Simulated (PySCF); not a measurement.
Isomers of C11H12, from PySCF 2.14.0, PBE0-D3(BJ)/def2-SVP geometry optimisation, gas phase. One conformer each, no zero-point energy, no frequencies.

**Question.** Which is lowest in electronic energy at this level?
A. `[CH:1]#[C:2][C:3](=[CH2:4])[CH2:5][C:6](=[CH2:7])/[CH:8]=[CH:9]/[CH:10]=[CH2:11]` with C2–C3–C5–C6 -53°, C3–C5–C6–C7 109°, C5–C6–C8–C9 0°, C8–C9–C10–C11 -179°: A = 1447, B = 684.4, C = 563.7 MHz, dipole 0.26 D
B. `[CH2:1]=[CH:2][c:3]1[cH:4][cH:5][cH:6][c:7]([CH:8]2[CH2:9][CH2:10]2)[cH:11]1` with C1–C2–C3–C4 -1°, C6–C7–C8–C9 -34°: A = 2940, B = 603.0, C = 520.8 MHz, dipole 0.68 D
C. `[CH:1]#[C:2][c:3]1[cH:4][c:5]([CH3:6])[cH:7][cH:8][c:9]1[CH2:10][CH3:11]` with C8–C9–C10–C11 98°: A = 1760, B = 836.5, C = 600.6 MHz, dipole 0.67 D

**Answer.** B. That is `C=Cc1cccc(C2CC2)c1`, 9.3 kcal/mol below the next.

```csv
SMILES,mapped SMILES,E (Eh),relative (kcal/mol),relative (kJ/mol),dipole (D)
C=Cc1cccc(C2CC2)c1,[CH2:1]=[CH:2][c:3]1[cH:4][cH:5][cH:6][c:7]([CH:8]2[CH2:9][CH2:10]2)[cH:11]1,-425.55722,0.0,0.0,0.68
C#Cc1cc(C)ccc1CC,[CH:1]#[C:2][c:3]1[cH:4][c:5]([CH3:6])[cH:7][cH:8][c:9]1[CH2:10][CH3:11],-425.54232,9.3,39.1,0.67
C#CC(=C)CC(=C)/C=C/C=C,[CH:1]#[C:2][C:3](=[CH2:4])[CH2:5][C:6](=[CH2:7])/[CH:8]=[CH:9]/[CH:10]=[CH2:11],-425.43772,75.0,313.7,0.26
```

As drawn, the lowest has an aromatic ring and a three-membered ring, which the highest lacks; the highest has a C≡C bond, which the lowest lacks.

Cost: 3 timed runs behind this (PBE0-D3(BJ)/def2-SVP geometry optimisation; inputs of 23 atoms) took 3.1 to 13 min of wall time each, on 1 to 2 threads of Intel Xeon Platinum 8259CL (where recorded). Some hosts were shared with other jobs.
